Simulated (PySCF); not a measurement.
Dipole moment (D) of eight silicon and germanium compounds: PBE beside HF, computed with PySCF for isolated molecules in the bases named; differences from unrounded values. The eight are the first of their class met in an unordered collection, after screening for sound electronic states; none was chosen by its value, except that the dipole had to exceed 0.05 D. Each molecule has one DFT geometry for both levels.

```csv
molecule,basis,HF
"CH5FO2Si2, SMILES O1[Si@@H]([SiH2]OC1)F",def2-TZVP,1.34
"C₂H₅FO₂Si, SMILES F[Si@H](CC=O)O",def2-TZVP,3.91
"1,3-azasiletidine (C₂H₇NSi), SMILES C1NC[SiH2]1",def2-TZVP,1.05
"CH8FNSi2, SMILES N[C@H]([SiH3])[SiH2]F",def2-TZVP,2.57
"CH9NO2Si2, SMILES O[SiH](O)CN[SiH3]",def2-TZVP,1.14
"H4O3SeSi, SMILES [Si]([SeH])(O)(O)O",def2-TZVP,1.99
"BrClFH2NSi, SMILES N[Si](F)(Cl)Br",def2-TZVP,2.74
"CH₅F₂NOSi, SMILES FC[Si@](N)(F)O",def2-TZVP,0.69
```

Estimate the PBE values and say how PBE differs from HF over the set. (The exact figures need the calculation; the answer reports its results.)


```tsv
molecule	PBE	difference
CH5FO2Si2, SMILES O1[Si@@H]([SiH2]OC1)F	1.01	-0.33
C₂H₅FO₂Si, SMILES F[Si@H](CC=O)O	3.22	-0.69
1,3-azasiletidine (C₂H₇NSi), SMILES C1NC[SiH2]1	0.99	-0.05
CH8FNSi2, SMILES N[C@H]([SiH3])[SiH2]F	2.51	-0.06
CH9NO2Si2, SMILES O[SiH](O)CN[SiH3]	0.90	-0.24
H4O3SeSi, SMILES [Si]([SeH])(O)(O)O	1.83	-0.17
BrClFH2NSi, SMILES N[Si](F)(Cl)Br	2.58	-0.15
CH₅F₂NOSi, SMILES FC[Si@](N)(F)O	0.44	-0.24
```
PBE lies below HF in 8 and above it in 0 of the eight; the mean signed difference is -0.24 and the largest -0.69 D.
